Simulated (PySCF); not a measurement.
C4H5Cl2F, SMILES C=C(F)CC(Cl)Cl. Heavy atoms are numbered as in [CH2:1]=[C:2]([F:3])[CH2:4][CH:5]([Cl:6])[Cl:7]. Hydrogens are named by the atom that carries them.

Geometry: r2SCAN-D4/def2-SVP. The structure was generated by enumeration, and PubChem lists no compound with its InChIKey, so it may never have been made. The values are those of a single conformer.

Computed with PBE/def2-TZVP run with PySCF.

ESP charges are fitted to the potential on shells at 1.4 to 2.0 van der Waals radii. Atomic charges (e), one atom of each kind:

```tsv
atom	meta-Löwdin	ESP fit	Löwdin	Mulliken	IAO
C1 (CH2)	-0.32	-0.60	-0.20	-0.31	-0.38
C2	0.28	0.28	-0.36	0.20	0.29
F3	-0.24	-0.14	0.21	-0.15	-0.25
C4 (CH2)	-0.23	-0.14	-0.28	-0.22	-0.30
C5 (CH)	-0.03	-0.21	-0.75	0.01	-0.10
Cl6	-0.08	-0.04	0.33	-0.10	-0.06
H on C1	0.14	0.22	0.14	0.13	0.17
H on C4	0.14	0.12	0.16	0.13	0.17
H on C5	0.15	0.20	0.13	0.15	0.18
```

Computed Mayer and Wiberg (Löwdin basis) orders of the bonds:
| bond | Mayer | Wiberg |
|---|---|---|
| C1–C2 | 1.88 | 2.08 |
| C2–F3 | 1.10 | 1.72 |
| C2–C4 | 1.00 | 1.20 |
| C4–C5 | 0.99 | 1.25 |
| C5–Cl6 | 1.12 | 1.64 |
| C5–Cl7 | 1.11 | 1.62 |
